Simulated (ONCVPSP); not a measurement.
Pseudopotential generation for aluminium (Al): ONCV, PBEsol, scalar-relativistic.

ONCVPSP 4.0.1 input, shortened (lines: element, Z, core and valence counts, functional; n l f; lmax; l rc ep ncon nbas qcut; lloc lpopt rc5 dvloc0; l nproj debl; icmod fcfact rcfact), PBEsol, scalar-relativistic:

```
  Al 13.00    3    2  -116133      upf
    1    0    2.00
    2    0    2.00
    2    1    6.00
    3    0    2.00
    3    1    1.00
    2
    0    1.60    0.00    4    8    4.10
    1    2.85    0.00    3    8    3.10
    2    2.20    0.19    3    6    5.20
    4    5    1.00    1.00
    0    1    0.30
    1    2    3.40
    2    2    3.30
    3    5.25    1.55
```

All-electron outer shells of the reference configuration (PBEsol, scalar-relativistic, ld1.x):

```json
{"shell": "2s", "level (eV)": "-107.85", "outermost node (bohr)": "0.16", "outermost maximum (bohr)": "0.50"}
{"shell": "2p", "level (eV)": "-69.54", "outermost node (bohr)": "–", "outermost maximum (bohr)": "0.43"}
{"shell": "3s", "level (eV)": "-7.71", "outermost node (bohr)": "0.80", "outermost maximum (bohr)": "2.09"}
{"shell": "3p", "level (eV)": "-2.69", "outermost node (bohr)": "0.82", "outermost maximum (bohr)": "2.64"}
```

Estimate the cutoffs (Ha) at which the residual kinetic energy of the hardest occupied pseudo-wave falls to 1 and 0.1 mHa per electron.

5.6 Ha and 40 Ha. The cutoffs count occupied waves only; projector 2 of the d channel, the hardest unoccupied one, needs 22 Ha at the loose tolerance.

What does a ghost test show?

No bound ghost flagged; GHOST(+) flagged for s at 8.6 eV.

Which valence shell sets the plane-wave cutoff?

3s: 6 Ha for 1 mHa per electron, against 2 Ha for 3p.

Tests: 3s2 3p0; 3s1 3p0; 3s2 3p0.5; 3s0 3p3. Which has the largest error in its energy relative to the reference configuration, and how large is it?

3s1 3p0, with -33 meV (all-electron minus pseudo) on +24.91 eV.

Run time: the ONCVPSP run behind this took 3.1 s (wall time) on one thread (processor not recorded).
